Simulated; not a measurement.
Basis-set extrapolation for C$_{2}$H$_{5}$BO (`OC1BC1`) (PBE0-D4/def2-TZVP geometry, frozen core). Multiplicity 1, RHF reference.

```tsv
	def2-TZVPP	def2-QZVPP
HF	-178.182379	-178.190726
MP2 correlation	-0.667342	-0.714559
CCSD(T) correlation	-0.724859	not run
```

Energies in hartree. Use E(X) = E(∞) + A·exp(−7.88·√X) for Hartree–Fock and E(X) = E(∞) + B·X^(−2.97) for correlation, with X = 3 and 4, and add CCSD(T) minus MP2 of the smaller set to the MP2 limit.

**Question.** What is the CCSD(T) energy at the basis-set limit?

**Answer.** HF limit: -178.190726 + (-0.008347) × 0.13774 = -178.19188. MP2 limit: -0.714559 + (-0.047217) × 0.74074 = -0.74953. Higher-order term: -0.724859 − (-0.667342) = -0.05752. Total: -178.99893 hartree, 57.5 kcal/mol below CCSD(T)/def2-TZVPP.

Wall-clock times of runs on this molecule (9 atoms): PBE0-D4/def2-TZVPP single point, 2.7 s; PBE0-D4/def2-TZVP vibrational analysis, 1.7 min. They ran on 2 threads of Arm Neoverse V1. The hosts were shared, and the program was a development build.
